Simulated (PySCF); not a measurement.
Match the calculated data to a structure.

All candidates are C5H7F3O.

| technique | computed result |
| --- | --- |
| 1H NMR | chemical shifts (computed TMS as zero) by class: 4.08 (1 H), 3.51 (3 H), 1.53 (3 H) ppm [GIAO PBE0/pcSseg-1] |
| UV, strongest line | among the 8 lowest singlet transitions: S5 at 7.43 eV (167 nm, f = 0.221) [TDDFT B3LYP/def2-SVPD] |
| 13C NMR | chemical shifts (computed TMS as zero) by class: 168.1 (1 C), 135.0 (1 C), 76.7 (1 C), 58.4 (1 C), 19.2 (1 C) ppm [GIAO PBE0/pcSseg-1] |
| UV, first state | lowest singlet excitation: 6.44 eV (192 nm, f = 0.011) [TDDFT B3LYP/def2-SVPD] |
| Rotational structure | rotational constants A, B, C: 2.107, 1.192, 0.967 GHz [GFN2-xTB] |
| NMR, other nuclei | isotropic shieldings of nuclei other than C and H, by class: 291 (1 O), 275 (1 F), 295 (1 F), 378 (1 F) ppm [GIAO PBE0/pcSseg-1] |
| Triplet | lowest triplet excitation (Tamm–Dancoff): 4.54 eV [TDA B3LYP/def2-SVPD] |

The electronic properties come from PySCF, for the isolated species, density fitting. Levels stand in brackets. Geometry: GFN2-xTB, one conformer, isolated molecule. Each NMR value is the plain mean over a class of atoms that symmetry, rotation or inversion makes alike.

Question: Which candidate is it?
A. `C[C@]1(C(F)(F)F)CCO1`
B. `C=C(CO)C(F)(F)CF`
C. `CO[C@H](C)C(F)=C(F)F`

Answer: C. It is `CO[C@H](C)C(F)=C(F)F`. Numbering: `[CH3:1][O:2][C@H:3]([CH3:4])[C:5]([F:6])=[C:7]([F:8])[F:9]`. Its formula, C5H7F3O, gives 1 degree of unsaturation: 0 rings and 1 π bond in the structure found. 5 carbons fall into 5 classes; from least to most shielded: =CF2 carbon [C7] (168.1 ppm), vinylic C–F carbon [C5] (135.0 ppm), sp3 carbon bound to oxygen [C3] (76.7 ppm), methoxy carbon [C1] (58.4 ppm), methyl carbon [C4] (19.2 ppm). Hydrogen classes from least to most shielded: 1 H on an sp3 carbon bound to oxygen, C3 (4.08 ppm), 3 H on a methoxy carbon, C1 (3.51 ppm, a mean of values up to 0.8 ppm apart in this geometry), 3 H on a methyl carbon, C4 (1.53 ppm, a mean of values up to 1.0 ppm apart in this geometry). The other shieldings belong to: 291 ppm, ether oxygen [O2]; 275 ppm, vinyl fluorine [F9]; 295 ppm, vinyl fluorine [F8]; 378 ppm, vinyl fluorine [F6]. The optimised geometry has point group C1 and is an asymmetric top.

The others, at the same levels:
- `C=C(CO)C(F)(F)CF` fails: its computed 13C shifts are 151.1 (1 C), 129.1 (1 C), 126.9 (1 C), 89.2 (1 C), 67.8 (1 C) ppm, 1H shifts are 6.07 (1 H), 5.88 (1 H), 5.07 (2 H), 4.69 (2 H), 0.59 (1 H) ppm and lowest singlet excitation is 6.17 eV (201 nm, f = 0.008) (against 6.44 eV).
- `C[C@]1(C(F)(F)F)CCO1` fails: its computed 13C shifts are 135.3 (1 C), 85.4 (1 C), 68.1 (1 C), 30.7 (1 C), 23.2 (1 C) ppm, 1H shifts are 4.81 (1 H), 4.60 (1 H), 2.86 (1 H), 2.48 (1 H), 1.57 (3 H) ppm and lowest singlet excitation is 7.12 eV (174 nm, f = 0.002) (against 6.44 eV).

Each candidate is one conformer, not necessarily the lowest. The conformers computed, where there is a choice (atom-mapped SMILES and torsion angles):
- `[CH3:1][O:2][C@H:3]([CH3:4])[C:5]([F:6])=[C:7]([F:8])[F:9]`: C1–O2–C3–C4 -167°, O2–C3–C5–F6 75°
- `[CH2:1]=[C:2]([CH2:3][OH:4])[C:5]([F:6])([F:7])[CH2:8][F:9]`: C1–C2–C3–O4 112°, C1–C2–C5–F6 22°, C2–C5–C8–F9 -178°, H–O4–C3–C2 180°
- `[CH3:1][C@:2]1([C:3]([F:4])([F:5])[F:6])[CH2:7][CH2:8][O:9]1`: C1–C2–C3–F4 -65°

Wall time of the runs with 16 atoms in the input: PBE0/pcSseg-1 NMR shielding (3 runs), 37 to 50 s each; TDDFT B3LYP/def2-SVPD (3 runs), 1.7 min each. They ran on one thread of Arm Neoverse N1 (where recorded). This isn't a like-for-like benchmark. Some hosts were shared, so the times are rough.
